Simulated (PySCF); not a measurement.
# A survey of 17O NMR shifts

[PySCF: coordinates at the GFN2-xTB level; GIAO PBE0/pcSseg-1 shieldings; averaged over atoms made equivalent by symmetry, fast rotation or ring inversion; single conformer; non-relativistic; in vacuum]

Shieldings were converted by a linear fit to measured shifts: 17O (scatter 10.7 ppm rms, 12.2 ppm with the 3 outliers that the fit left out vs liquid water, solution or neat liquid). Occasional misses reach two or three times the rms, and more in compound classes unlike the fitted ones.

Task: Give the 17O shifts of `O[C@H]1C=CCC1`, `C/C=C(/C)C=O`, `C=C/C=C\CO`, `CO[C@@H]1C=CC1`, `COc1ccn(C)n1`.

Result: 
```tsv
compound	environment	δ (ppm)
O[C@H]1C=CCC1	alcohol oxygen	19.5
C/C=C(/C)C=O	aldehyde oxygen	603.1
C=C/C=C\CO	alcohol oxygen	-9.6
CO[C@@H]1C=CC1	ether oxygen	5.8
COc1ccn(C)n1	ether oxygen	36.2
```

Task: Match the shifts 603.1, 323.6, 73.2, 19.5, -22.3 ppm to `O[C@H]1C=CCC1`, `C/C=C(/C)C=O`, `CO[C@@H]1[C@@H]2C[C@@H]21`, `CC1=COCC1`, `CNC(=O)[C@H](C)C#N`.

Result: 603.1: C/C=C(/C)C=O (aldehyde oxygen); 323.6: CNC(=O)[C@H](C)C#N (amide-type carbonyl oxygen); 73.2: CC1=COCC1 (ether oxygen); 19.5: O[C@H]1C=CCC1 (alcohol oxygen); -22.3: CO[C@@H]1[C@@H]2C[C@@H]21 (ether oxygen).

In solution the two oxygens of a carboxylic acid give one averaged line by proton exchange, and hydrogen bonding shields acid and N–H amide carbonyl oxygens by tens of ppm; neither is in these numbers.

Time and hardware: 10 timed runs behind this (PBE0/pcSseg-1 NMR shielding; inputs of 14 to 16 atoms) took 12 to 74 s of wall time each (median 16 s), on one thread of Arm Neoverse V1 or Intel Xeon Platinum 8488C (where recorded). Some hosts were shared with other jobs.
